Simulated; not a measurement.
Db III, 103 electrons, occupied as [Rn] 5f14 6d2 7s1. All-electron calculation, Dirac Kohn-Sham, PBE, spin-unpolarised, spherical densities, finite nucleus; open shells are shared between the two j in proportion to 2j + 1; Fermi nuclear charge, rms radius 5.96 fm (estimated from 0.836 A^(1/3) + 0.57 fm). Program: a radial shooting solver on a logarithmic mesh with Libxc functionals.

Normalised radial functions P(r) = r R(r) (large component), r in bohr:

r	5f7/2
0.002275	0.0000
0.003108	0.0000
0.004246	0.0000
0.005801	0.0000
0.007925	0.0001
0.01083	0.0004
0.01467	0.0012
0.02004	0.0035
0.02738	0.0101
0.03741	0.0271
0.05111	0.0676
0.06982	0.1520
0.09539	0.2985
0.1303	0.4892
0.178	0.6217
0.2432	0.5148
0.3323	0.0527
0.4539	-0.6105
0.6202	-1.0810
0.8472	-1.1002
1.157	-0.7945
1.581	-0.4343
2.16	-0.1799
2.951	-0.0537
4.032	-0.0102
5.508	-0.0010
7.525	0.0000

5f7/2: eigenvalue -39.091 eV, 1 radial node at r = 0.341 bohr, <r> = 0.912 bohr, 90 % of the charge inside 1.42 bohr.

Timing: the calculation behind this took 0.18 s of wall time on one thread (processor not recorded).
